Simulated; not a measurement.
`C[O][Ga]([SH])[Br]` + `C[O][InH2]` → `CC[O][InH2]` + `[OH][Ga]([SH])[Br]`  (formal exchange of groups at a C–O bond)

Gas-phase electronic energies from the program, PBE0-D4/def2-TZVP geometries. CCSD(T)/CBS adds triple-zeta CCSD(T) − MP2 to the extrapolated MP2 energy (def2 sets, frozen cores). Functionals use def2-TZVPP. B3LYP here is the variant with VWN-RPA as its local correlation; programs differ in this. Elements past krypton have def2 core potentials. For Br, Ga, In outer-core shells are correlated without core-valence functions, which leaves a few kJ/mol of doubt a bond. Scalar relativity is left out up to krypton. One conformer a species, not always the lowest.

| level | ΔE (kcal/mol) | difference from CCSD(T)/CBS |
| --- | --- | --- |
| PBE-D4 | -13.9 | 1.4 |
| PBE0-D4 | -14.5 | 0.8 |
| r2SCANh-D4 | -14.6 | 0.7 |
| r2SCAN0-D4 | -14.8 | 0.5 |
| PBE | -13.7 | 1.6 |
| revPBE | -13.1 | 2.2 |
| r2SCAN | -14.4 | 0.9 |
| PBE0 | -14.4 | 0.9 |
| B3LYP | -12.7 | 2.6 |
| r2SCANh | -14.6 | 0.7 |
| CCSD/def2-SVP | -12.6 | 2.7 |
| MP2/def2-TZVPP | -15.6 | -0.3 |
| CCSD/def2-TZVPP | -14.4 | 0.9 |
| HF/def2-QZVPP | -12.3 | 3.0 |
| MP2/def2-QZVPP | -16.1 | -0.8 |
| SCS-MP2/def2-QZVPP | -14.8 | 0.5 |
| CCSD(T)/CBS | -15.3 | 0 |

Largest T1 diagnostic among the species: 0.017.

At CCSD(T), def2-SVP lies +2.7 kcal/mol from the extrapolated value and def2-TZVPP +0.8 kcal/mol. In def2-TZVPP, CCSD(T) changes the Hartree–Fock value by −2.2 kcal/mol (the triples alone add −0.1 kcal/mol) and MP2 changes it by −3.3 kcal/mol.

CCSD(T)/CBS has its own doubt, a few kJ/mol and more with outer-core shells, so smaller differences from it don't rank the levels.

Wall-clock times of runs on species here (6 to 11 atoms): PBE-D4/def2-TZVPP single point (4 runs), 1.3 to 4.4 s each on 2 to 4 threads; PBE0-D4/def2-TZVP vibrational analysis (4 runs), 48 s to 5.3 min each on 2 to 4 threads, plus one NVIDIA H100 GPU for one of the runs. They ran on various AMD EPYC, Arm Neoverse and Intel Xeon processors (where recorded). Some hosts and some GPUs were shared with other jobs. The program was a development build.
